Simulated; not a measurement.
Ionisation ladder of radium, from Ra LXVII to Ra LXXXVIII. Each ion is in the ground configuration listed by NIST, and IE = E(next ion) - E(this ion), with E = 0 for the bare nucleus. Calculated with a radial shooting solver on a logarithmic mesh with Libxc functionals: Dirac Kohn-Sham, BLYP, spin-unpolarised, spherical densities, finite nucleus; open shells fill j = l - 1/2 first; Fermi nuclear charge, rms radius 5.7211 fm.

| species | configuration | IE, Delta-SCF (eV) | <r> HOMO (bohr) | IE, NIST (eV) | kind | error (eV) |
|---|---|---|---|---|---|---|
| Ra LXVII | [Ar] 3d4 | 7732.0 | 0.133 | 7720 | theory | +12.0 |
| Ra LXVIII | [Ar] 3d3 | 7907.3 | 0.133 | 7890 | theory | +17.3 |
| Ra LXIX | [Ar] 3d2 | 8083.9 | 0.132 | 8080 | theory | +3.9 |
| Ra LXX | [Ar] 3d1 | 8261.9 | 0.131 | 8250 | theory | +11.9 |
| Ra LXXI | [Ar] | 8749.0 | 0.153 | 8730 | theory | +19.0 |
| Ra LXXII | [Ne] 3s2 3p5 | 8901.7 | 0.152 | 8880 | theory | +21.7 |
| Ra LXXIII | [Ne] 3s2 3p4 | 9054.7 | 0.151 | 9040 | theory | +14.7 |
| Ra LXXIV | [Ne] 3s2 3p3 | 9208.0 | 0.151 | 9200 | theory | +8.0 |
| Ra LXXV | [Ne] 3s2 3p2 | 10224.5 | 0.136 | 10190 | theory | +34.5 |
| Ra LXXVI | [Ne] 3s2 3p1 | 10394.2 | 0.136 | 10360 | theory | +34.2 |
| Ra LXXVII | [Ne] 3s2 | 10763.1 | 0.145 | 10720 | theory | +43.1 |
| Ra LXXVIII | [Ne] 3s1 | 10914.8 | 0.145 | 10890 | theory | +24.8 |
| Ra LXXIX | [Ne] | 22957 | 0.0577 | 22900 | theory | +56.7 |
| Ra LXXX | [He] 2s2 2p5 | 23365 | 0.0574 | 23300 | theory | +65.3 |
| Ra LXXXI | [He] 2s2 2p4 | 23775 | 0.0571 | 23750 | theory | +25.4 |
| Ra LXXXII | [He] 2s2 2p3 | 24186 | 0.0568 | 24160 | theory | +26.3 |
| Ra LXXXIII | [He] 2s2 2p2 | 27958 | 0.0475 | 27830 | theory | +127.7 |
| Ra LXXXIV | [He] 2s2 2p1 | 28450 | 0.0472 | 28370 | theory | +79.8 |
| Ra LXXXV | [He] 2s2 | 29164 | 0.0582 | 29050 | theory | +114.5 |
| Ra LXXXVI | [He] 2s1 | 29535 | 0.0580 | 29479.8 | theory | +54.8 |
| Ra LXXXVII | [He] | 117514 | 0.0145 | 116853.5 | theory | +660.9 |
| Ra LXXXVIII | 1s1 | 119021 | 0.0144 | 118930 | theory | +91.0 |

Reference values: NIST Atomic Spectra Database (exp. = measured, semi-emp. = semi-empirical, theory = theoretical value adopted there). Errors are taken from the NIST values before rounding. The ionisation energy per charge of the ion left behind rises most, in proportion, at Ra LXXXVII ([He]), from 343.43 to 1350.7 eV. Spin polarisation and multiplet splitting are left out, so open shells lie too high by an amount that depends on their filling.

Beside tabulated values, note that spin-unpolarised runs miss the spin-polarisation part of the exchange energy of open shells.

Run times: 22 timed runs behind this needed 0.02 to 0.05 s of wall time each (median 0.03 s), on one thread (processor not recorded).
